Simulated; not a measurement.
Calculated with an electronic-structure code (gas phase, PBE0-D4/def2-TZVP geometries, no zero-point term in ΔE). CCSD(T)/CBS adds triple-zeta CCSD(T) − MP2 to the extrapolated MP2 energy (def2 sets, frozen cores). This one scheme is used for every species. Functionals use def2-TZVPP. One conformer a species, not always the lowest.

Consider the formal exchange of groups at a C–S bond: `C=C([SiH3])S` + `C[SiH3]` → `C=C([SiH3])C[SiH3]` + H₂S.

| level | ΔE (eV) |
| --- | --- |
| B97M-V | 0.06 |
| HF/def2-TZVPP | 0.01 |

Question: What does CCSD(T)/CBS give? (An estimate is asked.)

Answer: The calculation gave: 0.00 eV. The listed levels differ from it by 0.06, 0.01 eV.

Question: What do rigid-rotor, harmonic-oscillator terms from PBE0-D4/def2-TZVP frequencies (298.15 K, 1 bar) make of the CCSD(T)/CBS value? (An estimate is asked.)

Answer: the program gave: ΔZPE = -0.06 eV, ΔH = -0.04 eV, ΔS = -6 J/(mol·K), ΔG = -0.02 eV.

Largest T1 diagnostic among the species: 0.012.

From PBE to PBE0 (25 % exact exchange), in def2-TZVPP and without D4, ΔE moves by −0.04 eV. At CCSD(T), def2-SVP lies −0.10 eV from the extrapolated value and def2-TZVPP −0.02 eV.

CCSD(T)/CBS has its own doubt, a few kJ/mol and more with outer-core shells, so smaller differences from it don't rank the levels.

Wall times of runs on species here (3 to 15 atoms): CCSD(T)/def2-SVP single point (4 runs), 0.15 to 9 s each; PBE0-D4/def2-TZVP vibrational analysis (4 runs), 2.9 s to 4.7 min each. They ran on 2 to 4 threads of Arm Neoverse V2 or Intel Xeon Platinum 8488C (where recorded). Some hosts were shared, and the program was a development build.
